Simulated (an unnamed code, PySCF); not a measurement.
H2F2SSi (SMILES F[SiH](F)S), singlet, at a GFN2-xTB geometry. Base run: CASSCF(4,4)/6-31G in PySCF.

PySCF was given this input:
```python
from pyscf import gto, scf, mcscf
import numpy

mol = gto.M(
    atom='''
Si   -0.43294657    0.19464555    0.35920645
F    -1.56097505   -0.68912823   -0.32481742
F    -0.49406170    1.57197833   -0.44174029
S     1.45055031   -0.72034231    0.01238124
H    -0.78645530    0.43973871    1.72912091
H     2.13423290    0.41504970   -0.05709177
''',
    basis='6-31g',
    verbose=4,
)

mf = scf.RHF(mol)
mf.kernel()
mc = mcscf.CASSCF(mf, 4, 4)
mc.fix_spin_(ss=0.0)
mc.kernel()
occ = numpy.linalg.eigvalsh(mc.fcisolver.make_rdm1(mc.ci, mc.ncas, mc.nelecas))[::-1]
ss = mc.fcisolver.spin_square(mc.ci, mc.ncas, mc.nelecas)[0]
print('natural occupations', occ.round(4), ' <S^2>', round(ss, 4))
```

Programs used: unnamed code, PySCF; a row that names a program was run with it.

Each row names what was changed in the base input (with any setting that the change needs).

```tsv
change	ΔE vs base (kcal/mol)	natural occupations	<S^2> of the state
base	0.000	1.99 1.98 0.02 0.01	0.00
conv_tol = 1e-5	0.001	1.99 1.98 0.02 0.01	0.00
active space = 8 electrons, 8 orbitals	-22.79	1.99 1.99 1.98 1.97 0.03 0.02 0.01 0.01	0.00
orbitals = fixed (CASCI); correction = SC-NEVPT2	-210.7	2.00 2.00 0.00 0.00	0.00
code = unnamed; correction = SC-NEVPT2, all electrons	(withheld)	-	-
state_average = 2 states	(withheld)	-	-
orbitals = fixed (CASCI)	11.41	2.00 2.00 0.00 0.00	0.00
code = unnamed	-7.84	-	-
solver = newton	0.000	1.99 1.98 0.02 0.01	0.00
active space = 6 electrons, 6 orbitals	(withheld)	(withheld)	0.00
fix_spin_ = off	0.000	1.99 1.98 0.02 0.01	0.00
```

Some entries are withheld; supply them.


- code = unnamed; correction = SC-NEVPT2, all electrons, ΔE vs base (kcal/mol): -213.3
- state_average = 2 states, ΔE vs base (kcal/mol): 8.15
- active space = 6 electrons, 6 orbitals, ΔE vs base (kcal/mol): -13.37
- active space = 6 electrons, 6 orbitals, natural occupations: 1.99 1.98 1.97 0.03 0.02 0.01

Active orbitals are taken around the Fermi level unless the row says otherwise; CASSCF can end in different local minima, and two programs can end on different orbitals. State-averaged rows give the lowest state.
